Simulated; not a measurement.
**Molecular dynamics of H$_{3}$C$_{2}$N**

Input file:

```yaml
accuracy: low
crystal:
  lattice:
    - [8.051748, 0.0, 0.0]
    - [0.0, 8.051748, 0.0]
    - [0.0, 0.0, 8.051748]
  atoms:
    - { symbol: C, position: [0.7391714, 0.61584552, 0.50871579] }
    - { symbol: C, position: [0.76466088, 0.66150248, 0.68076574] }
    - { symbol: "N", position: [0.78548491, 0.69866585, 0.8188252] }
    - { symbol: H, position: [0.72438217, 0.48103118, 0.49805002] }
    - { symbol: H, position: [0.62687307, 0.67689788, 0.46211821] }
    - { symbol: H, position: [0.846712, 0.65648729, 0.43575154] }
    - { symbol: C, position: [0.7866678, 0.0874206, 0.52320203] }
    - { symbol: C, position: [0.64564055, 0.01047624, 0.44200395] }
    - { symbol: "N", position: [0.53567498, -0.05759362, 0.37644445] }
    - { symbol: H, position: [0.75680188, 0.21521509, 0.55970728] }
    - { symbol: H, position: [0.82180542, 0.01791559, 0.63519105] }
    - { symbol: H, position: [0.89576385, 0.0881912, 0.44102355] }
    - { symbol: C, position: [0.35204302, 0.55727717, 0.30165224] }
    - { symbol: C, position: [0.22647116, 0.6360551, 0.40247308] }
    - { symbol: "N", position: [0.12302546, 0.69836227, 0.48231295] }
    - { symbol: H, position: [0.42573752, 0.47294666, 0.37985446] }
    - { symbol: H, position: [0.29342934, 0.48089599, 0.20508592] }
    - { symbol: H, position: [0.43222365, 0.65249896, 0.24562394] }
    - { symbol: C, position: [0.08008019, 0.94334083, 0.10993955] }
    - { symbol: C, position: [0.19265028, 1.08271334, 0.12730899] }
    - { symbol: "N", position: [0.2812457, 1.19631492, 0.14111752] }
    - { symbol: H, position: [-0.04704057, 0.98818642, 0.0882753] }
    - { symbol: H, position: [0.11514651, 0.86841666, 0.00154884] }
    - { symbol: H, position: [0.08224098, 0.86722698, 0.22325745] }
    - { symbol: C, position: [0.12595858, 0.43877511, 0.83342059] }
    - { symbol: C, position: [0.10676505, 0.26669621, 0.78411198] }
    - { symbol: "N", position: [0.08866848, 0.12769268, 0.74799057] }
    - { symbol: H, position: [0.22720092, 0.44800829, 0.92412104] }
    - { symbol: H, position: [0.15545779, 0.51718804, 0.72584939] }
    - { symbol: H, position: [0.0102947, 0.48525235, 0.88902093] }
    - { symbol: C, position: [0.6407901, 0.32383173, 0.97461459] }
    - { symbol: C, position: [0.55667633, 0.34191001, 0.81665319] }
    - { symbol: "N", position: [0.49148702, 0.35867245, 0.68897965] }
    - { symbol: H, position: [0.70354848, 0.44214031, 1.00511367] }
    - { symbol: H, position: [0.54929939, 0.29031762, 1.07152369] }
    - { symbol: H, position: [0.7341827, 0.22341322, 0.96563297] }
basis:
  ecutwfc: 420.0
kpoints:
  mp_grid: { grid: [1, 1, 1] }
hamiltonian:
  xc: pbe
  dispersion: d3bj
scf:
  occupations: { method: fermi_dirac, width: 0.05 }
  lower_state_search: "off"
md:
  timestep: 0.5
  n_steps: 300
  ensemble: nvt_langevin
  temperature: 250.0
  initial_velocities: maxwell_boltzmann
  seed: 213196
  friction: 0.02
```

Launched with:

```bash
$ dft run input.yaml --threads 1 --pin off --max-ram 3072MiB --backend cpu --events-out ev --progress --plain --runs-dir out
```

It starts from a partly relaxed structure (largest force component 0.45 eV/Å).

Output, in part (step lines):

```
md step     0: t =     0.00 fs  T =   243.1 K  F+E_penalty+E_count = -5601.97146946 eV  E_kin = 1.131025 eV  (10 SCF iters)
md step     1: t =     0.50 fs  T =   238.7 K  F+E_penalty+E_count = -5601.95375688 eV  E_kin = 1.110867 eV  (8 SCF iters)
md step     2: t =     1.00 fs  T =   217.7 K  F+E_penalty+E_count = -5601.90757070 eV  E_kin = 1.013133 eV  (8 SCF iters)
md step     3: t =     1.50 fs  T =   194.7 K  F+E_penalty+E_count = -5601.84303974 eV  E_kin = 0.906039 eV  (8 SCF iters)
md step     4: t =     2.00 fs  T =   178.5 K  F+E_penalty+E_count = -5601.77168366 eV  E_kin = 0.830741 eV  (8 SCF iters)
md step     5: t =     2.50 fs  T =   159.9 K  F+E_penalty+E_count = -5601.70652290 eV  E_kin = 0.744206 eV  (5 SCF iters)
md step     6: t =     3.00 fs  T =   143.2 K  F+E_penalty+E_count = -5601.65509899 eV  E_kin = 0.666257 eV  (6 SCF iters)
md step     7: t =     3.50 fs  T =   137.3 K  F+E_penalty+E_count = -5601.61923041 eV  E_kin = 0.639046 eV  (6 SCF iters)
[... lines left out ...]
```

The steps, from the saved trajectory:

```json
{"time (fs)": "0.0", "T (K)": "243", "potential energy less start (eV)": "0.000"}
{"time (fs)": "5.0", "T (K)": "121", "potential energy less start (eV)": "0.390"}
{"time (fs)": "10.0", "T (K)": "152", "potential energy less start (eV)": "0.408"}
{"time (fs)": "15.0", "T (K)": "155", "potential energy less start (eV)": "0.369"}
{"time (fs)": "20.0", "T (K)": "168", "potential energy less start (eV)": "0.454"}
{"time (fs)": "25.0", "T (K)": "170", "potential energy less start (eV)": "0.568"}
{"time (fs)": "30.0", "T (K)": "130", "potential energy less start (eV)": "0.683"}
{"time (fs)": "35.0", "T (K)": "173", "potential energy less start (eV)": "0.578"}
{"time (fs)": "40.0", "T (K)": "181", "potential energy less start (eV)": "0.659"}
{"time (fs)": "45.0", "T (K)": "171", "potential energy less start (eV)": "0.637"}
{"time (fs)": "50.0", "T (K)": "179", "potential energy less start (eV)": "0.680"}
{"time (fs)": "55.0", "T (K)": "162", "potential energy less start (eV)": "0.670"}
{"time (fs)": "60.0", "T (K)": "201", "potential energy less start (eV)": "0.664"}
{"time (fs)": "65.0", "T (K)": "219", "potential energy less start (eV)": "0.657"}
{"time (fs)": "70.0", "T (K)": "238", "potential energy less start (eV)": "0.626"}
{"time (fs)": "75.0", "T (K)": "236", "potential energy less start (eV)": "0.688"}
{"time (fs)": "80.0", "T (K)": "230", "potential energy less start (eV)": "0.852"}
{"time (fs)": "85.0", "T (K)": "257", "potential energy less start (eV)": "0.731"}
{"time (fs)": "90.0", "T (K)": "289", "potential energy less start (eV)": "0.955"}
{"time (fs)": "95.0", "T (K)": "230", "potential energy less start (eV)": "1.067"}
{"time (fs)": "100.0", "T (K)": "224", "potential energy less start (eV)": "0.927"}
{"time (fs)": "105.0", "T (K)": "254", "potential energy less start (eV)": "0.862"}
{"time (fs)": "110.0", "T (K)": "229", "potential energy less start (eV)": "0.878"}
{"time (fs)": "115.0", "T (K)": "265", "potential energy less start (eV)": "0.631"}
{"time (fs)": "120.0", "T (K)": "221", "potential energy less start (eV)": "0.820"}
{"time (fs)": "125.0", "T (K)": "216", "potential energy less start (eV)": "0.879"}
{"time (fs)": "130.0", "T (K)": "205", "potential energy less start (eV)": "0.867"}
{"time (fs)": "135.0", "T (K)": "218", "potential energy less start (eV)": "0.924"}
{"time (fs)": "140.0", "T (K)": "219", "potential energy less start (eV)": "1.015"}
{"time (fs)": "145.0", "T (K)": "243", "potential energy less start (eV)": "0.904"}
{"time (fs)": "150.0", "T (K)": "261", "potential energy less start (eV)": "0.831"}
```

All steps were run. A run of 0.15 ps of so small a system gives no equilibrium averages. Limits of this set-up: coarse k mesh, low accuracy level.

Mean squared displacements from the first frame to the last, about the centre of mass: C 0.07 Å², N 0.28 Å², H 0.30 Å².

Last frame:

```xyz
36
Lattice="8.0517 0.0000 0.0000 0.0000 8.0517 0.0000 0.0000 0.0000 8.0517" Properties=species:S:1:pos:R:3
C 6.076 4.800 4.296
C 6.124 5.301 5.672
N 6.106 5.813 6.721
H 5.897 3.705 4.248
H 5.210 5.355 3.911
H 7.001 5.067 3.763
C 6.240 0.513 4.098
C 5.203 -0.125 3.344
N 4.441 -0.480 2.569
H 6.081 1.591 4.216
H 6.419 -0.010 5.028
H 7.197 0.453 3.538
C 2.707 4.528 2.491
C 1.834 4.914 3.578
N 1.095 5.042 4.452
H 3.312 3.733 2.889
H 2.088 4.235 1.637
H 3.296 5.381 2.183
C 0.812 7.486 0.866
C 1.672 8.614 1.224
N 2.323 9.589 1.346
H 0.027 7.820 0.184
H 1.367 6.724 0.331
H 0.366 7.125 1.807
C 1.119 3.431 7.064
C 0.969 2.284 6.181
N 0.814 1.360 5.531
H 2.163 3.664 7.000
H 0.602 4.306 6.701
H 0.923 3.199 8.102
C 5.352 2.382 7.778
C 4.785 2.385 6.457
N 4.229 2.377 5.406
H 5.851 3.377 8.068
H 4.603 2.119 8.559
H 6.269 1.644 7.773
```

The run took 13 min on 1 thread of Arm Neoverse V1, on a shared host, peak memory 0.47 GiB.
